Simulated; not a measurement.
Values are calculated unless marked as measured or tabulated.
Bk62+, configuration [Ar] 3d10 4s2 4p4 7p1 (not the ground configuration).

Code: a radial shooting solver on a logarithmic mesh with Libxc functionals. Model: scalar-relativistic Kohn-Sham, PBE, spin-polarised, spherical densities, finite nucleus; open shells are filled with parallel spins first (spin-orbit coupling, left out, can overturn this in heavy ions); Fermi nuclear charge, rms radius 5.82 fm (estimated from 0.836 A^(1/3) + 0.57 fm).

Energy parts (eV):
| part | energy |
|---|---|
| total | -781001.73 |
| kinetic | 956495.52 |
| electron-nucleus | -1855341.71 |
| Hartree | 127755.99 |
| exchange-correlation | -9911.52 |

Orbitals (lengths in bohr, moments of r in powers of bohr):
1s up: occ. 1; eigenvalue (eV) -135912.5; <r^4> 1.471e-07; <1/r> 135.3
1s down: occ. 1; eigenvalue (eV) -135909.0; <r^4> 1.471e-07; <1/r> 135.3
2s up: occ. 1; eigenvalue (eV) -29026.21; <r^4> 0.00001946; <1/r> 31.97
2s down: occ. 1; eigenvalue (eV) -29024.29; <r^4> 0.00001946; <1/r> 31.97
2p up: occ. 3; eigenvalue (eV) -24363.30; <r^4> 0.00001867; <1/r> 25.90
2p down: occ. 3; eigenvalue (eV) -24360.45; <r^4> 0.00001867; <1/r> 25.90
3s up: occ. 1; eigenvalue (eV) -10120.68; <r^4> 0.0006422; <1/r> 11.92
3s down: occ. 1; eigenvalue (eV) -10117.82; <r^4> 0.0006415; <1/r> 11.92
3p up: occ. 3; eigenvalue (eV) -8826.254; <r^4> 0.0007755; <1/r> 10.24
3p down: occ. 3; eigenvalue (eV) -8823.036; <r^4> 0.0007742; <1/r> 10.24
3d up: occ. 5; eigenvalue (eV) -7834.587; <r^4> 0.0005804; <1/r> 9.433
3d down: occ. 5; eigenvalue (eV) -7831.582; <r^4> 0.0005792; <1/r> 9.434
4s up: occ. 1; eigenvalue (eV) -4896.072; <r^4> 0.008926; <1/r> 5.794
4s down: occ. 1; eigenvalue (eV) -4882.708; <r^4> 0.008929; <1/r> 5.798
4p up: occ. 3; eigenvalue (eV) -4413.887; <r^4> 0.01115; <1/r> 5.165
4p down: occ. 1; eigenvalue (eV) -4400.401; <r^4> 0.01117; <1/r> 5.165
7p up: occ. 1; eigenvalue (eV) -1265.228; <r^4> 1.605; <1/r> 1.482

The highest occupied level is 7p up at -1265.2 eV. Spin moment in Bohr magnetons: 3. The density falls to 0.001 e/bohr^3 at r = 1.72 bohr.

Timing: the calculation behind this took 0.25 s on one thread (processor not recorded).
